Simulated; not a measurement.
Values are calculated unless marked as measured or tabulated.
Ionisation ladder of berkelium, from Bk24+ to Bk45+. Each ion is in the ground configuration listed by NIST, and IE = E(next ion) - E(this ion). Code: a radial shooting solver on a logarithmic mesh with Libxc functionals. Model: scalar-relativistic Kohn-Sham, SCAN, spin-polarised, spherical densities, finite nucleus; open shells are filled with parallel spins first (spin-orbit coupling, left out, can overturn this in heavy ions); meta-GGA in the generalised Kohn-Sham scheme; Fermi nuclear charge, rms radius 5.82 fm (estimated from 0.836 A^(1/3) + 0.57 fm).

| species | configuration | E (hartree) | IE, Delta-SCF (eV) | -e(HOMO) (eV) | HOMO | <r> HOMO (bohr) | IE, NIST (eV) | kind | error (eV) |
|---|---|---|---|---|---|---|---|---|---|
| Bk24+ | [Xe] 4f14 5d5 | -31839.5766 | 665.87 | 650.65 | 5d up | 0.700 | 652 | theory | +13.9 |
| Bk25+ | [Xe] 4f14 5d4 | -31815.1065 | 697.39 | 682.08 | 5d up | 0.694 | 700 | theory | -2.6 |
| Bk26+ | [Xe] 4f14 5d3 | -31789.4780 | 729.16 | 713.76 | 5d up | 0.688 | 733 | theory | -3.8 |
| Bk27+ | [Xe] 4f14 5d2 | -31762.6820 | 761.11 | 745.64 | 5d up | 0.682 | 768 | theory | -6.9 |
| Bk28+ | [Xe] 4f14 5d1 | -31734.7116 | 793.18 | 777.70 | 5d up | 0.676 | 800 | theory | -6.8 |
| Bk29+ | [Xe] 4f14 | -31705.5628 | 980.76 | 964.49 | 5p | 0.622 | 960 | theory | +20.8 |
| Bk30+ | [Kr] 4d10 4f14 5s2 5p5 | -31669.5205 | 1015.4 | 998.64 | 5p down | 0.618 | 1000 | theory | +15.4 |
| Bk31+ | [Kr] 4d10 4f14 5s2 5p4 | -31632.2036 | 1050.0 | 1034.4 | 5p down | 0.613 | 1040 | theory | +10.0 |
| Bk32+ | [Kr] 4d10 4f14 5s2 5p3 | -31593.6171 | 1095.8 | 1079.2 | 5p up | 0.610 | 1080 | theory | +15.8 |
| Bk33+ | [Kr] 4d10 4f14 5s2 5p2 | -31553.3460 | 1131.3 | 1114.2 | 5p up | 0.606 | 1200 | theory | -68.7 |
| Bk34+ | [Kr] 4d10 4f14 5s2 5p1 | -31511.7698 | 1166.8 | 1150.8 | 5p up | 0.602 | 1240 | theory | -73.2 |
| Bk35+ | [Kr] 4d10 4f14 5s2 | -31468.8896 | 1361.0 | 1344.1 | 5s | 0.552 | 1360 | theory | +1.0 |
| Bk36+ | [Kr] 4d10 4f14 5s1 | -31418.8723 | 1404.1 | 1387.1 | 5s up | 0.550 | 1410 | theory | -5.9 |
| Bk37+ | [Kr] 4d10 4f14 | -31367.2728 | 1673.1 | 1639.3 | 4f | 0.307 | 1550 | theory | +123.1 |
| Bk38+ | [Kr] 4d10 4f13 | -31305.7864 | 1742.6 | 1708.4 | 4f down | 0.304 | 1630 | theory | +112.6 |
| Bk39+ | [Kr] 4d10 4f12 | -31241.7454 | 1813.0 | 1778.4 | 4f down | 0.301 | 1720 | theory | +93.0 |
| Bk40+ | [Kr] 4d10 4f11 | -31175.1173 | 1884.3 | 1849.3 | 4f down | 0.298 | 1800 | theory | +84.3 |
| Bk41+ | [Kr] 4d10 4f10 | -31105.8704 | 1956.4 | 1921.0 | 4f down | 0.296 | 1890 | theory | +66.4 |
| Bk42+ | [Kr] 4d10 4f9 | -31033.9745 | 2029.3 | 1993.5 | 4f down | 0.293 | 1970 | theory | +59.3 |
| Bk43+ | [Kr] 4d10 4f8 | -30959.4007 | 2102.9 | 2066.8 | 4f down | 0.291 | 2050 | theory | +52.9 |
| Bk44+ | [Kr] 4d10 4f7 | -30882.1214 | 2202.3 | 2164.9 | 4f up | 0.287 | 2140 | theory | +62.3 |
| Bk45+ | [Kr] 4d10 4f6 | -30801.1877 | 2279.4 | 2241.6 | 4f up | 0.285 | 2240 | theory | +39.4 |

Reference values: NIST Atomic Spectra Database (exp. = measured, semi-emp. = semi-empirical, theory = theoretical value adopted there). The ionisation energy per charge of the ion left behind rises most, in proportion, at Bk29+ ([Xe] 4f14), from 27.351 to 32.692 eV. Open shells are spherical and high-spin; term and fine-structure splittings are not resolved. Spin-orbit splitting is averaged out at the scalar-relativistic level.

Timing: 23 timed runs behind this took 0.2 to 0.28 s of wall time each (median 0.23 s), on one thread (processor not recorded).
